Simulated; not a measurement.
Reaction (cleavage of the Ga–B bond): `C[BH][GaH][CH3]` + `N=C[SiH3]` → `[CH3][GaH]/[N]=C\[SiH3]` + `BC`

Calculated with an electronic-structure code (gas phase, PBE0-D4/def2-TZVP geometries, no zero-point term in ΔE). CBS: MP2 limit from def2 TZ/QZ plus the TZ coupled-cluster correction, frozen cores. This one scheme is used for every species. Functionals use def2-TZVPP. B3LYP here is the variant with VWN-RPA as its local correlation; programs differ in this. For Ga outer-core shells are correlated without core-valence functions, which leaves a few kJ/mol of doubt a bond. Scalar relativity is left out up to krypton. One conformer a species, not always the lowest.

`C[BH][GaH][CH3]`:

```xyz
12

C     0.894   -1.919   -0.821
B     0.410   -0.478   -1.162
Ga    0.286    1.121    0.165
C    -1.262    1.519    1.333
H    -0.048   -2.484   -0.701
H     1.414   -2.415   -1.645
H     1.458   -2.051    0.103
H     0.024   -0.305   -2.291
H     1.480    2.157    0.296
H    -0.939    1.511    2.379
H    -2.088    0.816    1.219
H    -1.630    2.528    1.125
```

`N=C[SiH3]`:

Cartesian coordinates in Å:
```
N -0.457 1.623 -0.298
C -0.610 0.364 -0.344
Si 0.704 -0.766 0.407
H -1.240 2.112 -0.739
H -1.493 -0.100 -0.812
H 1.226 -1.671 -0.653
H 0.072 -1.612 1.456
H 1.797 0.050 0.983
```

`[CH3][GaH]/[N]=C\[SiH3]`:

```xyz
13

C    -2.428   -0.874    0.646
Ga   -1.177   -0.714   -0.853
N     0.597   -0.892   -0.457
C     1.707   -0.400   -0.152
Si    2.012    1.464    0.056
H    -3.035    0.031    0.725
H    -3.111   -1.713    0.491
H    -1.895   -1.021    1.585
H    -1.497   -0.662   -2.381
H     2.567   -1.079    0.007
H     2.499    1.767    1.430
H     3.042    1.940   -0.907
H     0.718    2.153   -0.192
```

`BC`:

Cartesian coordinates in Å:
```
B 0.641 0.487 0.352
C -0.541 -0.319 -0.239
H 1.192 1.335 -0.292
H 1.075 0.236 1.441
H -1.110 0.193 -1.016
H -0.044 -1.168 -0.742
H -1.214 -0.764 0.496
```

```csv
level,ΔE (kJ/mol)
PBE-D4,-48.9
B3LYP-D4,-58.3
ωB97X-V,-50.8
PBE,-46.0
PBE0,-45.1
SCS-MP2/def2-TZVPP,-59.7
SCS-MP2/def2-QZVPP,-59.4
MP2/CBS(def2),-60.0
```

Question: What does CCSD(T)/CBS give? (Best estimate.)

Answer: the program gave: -52.1 kJ/mol. The listed levels differ from it by 3.2, -6.2, 1.3, 6.1, 7.0, -7.6, -7.3, -7.9 kJ/mol.

Largest T1 diagnostic among the species: 0.015.

The D4 term adds −4.6 kJ/mol with B3LYP and −2.6 kJ/mol with PBE0; it sums over pairs of atoms, weighted by their polarisabilities, and B3LYP, whose exchange is more repulsive, gets the larger term.

CCSD(T)/CBS has its own doubt, a few kJ/mol and more with outer-core shells, so smaller differences from it don't rank the levels.

Wall-clock times of runs on species here (7 to 13 atoms): PBE-D4/def2-TZVPP single point (4 runs), 1.5 to 3.2 s each on 2 to 4 threads, plus one NVIDIA H100 GPU for one of the runs; wB97X-V/def2-TZVPP single point (4 runs), 3.3 to 6.5 s each on 2 to 4 threads, plus one NVIDIA H100 GPU for one of the runs; MP2/def2-QZVPP single point (3 runs), 6 to 21 s each on 2 to 4 threads, plus one NVIDIA H100 GPU for one of the runs; PBE0-D4/def2-TZVP vibrational analysis (2 runs), 38 to 52 s each on 2 threads. They ran on AMD EPYC 7R13 or Arm Neoverse V2 (where recorded). Some hosts and some GPUs were shared, and the program was a development build.
